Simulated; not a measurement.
Mulliken charges of C$_{3}$H$_{5}$FZn, SMILES `F[C@H]1C[C@@H]1[ZnH]` from PBE/def2-TZVPP (PBE0-D4/def2-TZVP geometry).

```json
{"atom": "F1", "x (Å)": "-1.774", "y (Å)": "-0.949", "z (Å)": "1.057", "charge (e)": "-0.196"}
{"atom": "C2", "x (Å)": "-0.565", "y (Å)": "-0.336", "z (Å)": "0.860", "charge (e)": "0.040"}
{"atom": "C3", "x (Å)": "0.430", "y (Å)": "-1.060", "z (Å)": "0.046", "charge (e)": "-0.222"}
{"atom": "C4", "x (Å)": "-0.271", "y (Å)": "0.183", "z (Å)": "-0.506", "charge (e)": "0.033"}
{"atom": "Zn5", "x (Å)": "0.608", "y (Å)": "1.866", "z (Å)": "-0.855", "charge (e)": "0.127"}
{"atom": "H6", "x (Å)": "-0.270", "y (Å)": "0.206", "z (Å)": "1.753", "charge (e)": "0.069"}
{"atom": "H7", "x (Å)": "1.476", "y (Å)": "-1.017", "z (Å)": "0.327", "charge (e)": "0.077"}
{"atom": "H8", "x (Å)": "0.110", "y (Å)": "-2.018", "z (Å)": "-0.349", "charge (e)": "0.086"}
{"atom": "H9", "x (Å)": "-1.062", "y (Å)": "-0.079", "z (Å)": "-1.205", "charge (e)": "0.071"}
{"atom": "H10", "x (Å)": "1.318", "y (Å)": "3.204", "z (Å)": "-1.129", "charge (e)": "-0.086"}
```

Problem. By hand: the dipole of these point charges (1 e Å = 4.8032 D).

Solution. Σ q r = (0.214, 0.132, -0.181) e Å, of length 0.310 e Å = 1.49 D.

Problem. How does the dipole of the full density compare? (Estimate.)

Solution. The calculation gave: (0.233, 0.058, -0.089) e Å, 1.23 D; the point charges give 1.21 times that, at 22° from its direction.

Point charges leave out the atoms' own dipoles, such as those of lone pairs, and Mulliken's split depends on the basis, so the two needn't agree.

Wall times of runs on this molecule (10 atoms): PBE0-D4/def2-TZVPP single point, 2.8 s; PBE0-D4/def2-TZVP relaxation, 27 s; PBE0-D4/def2-TZVP vibrational analysis, 2.4 min. They ran on 4 threads of Intel Xeon at 2.6 GHz. The hosts were shared, and the program was a development build.
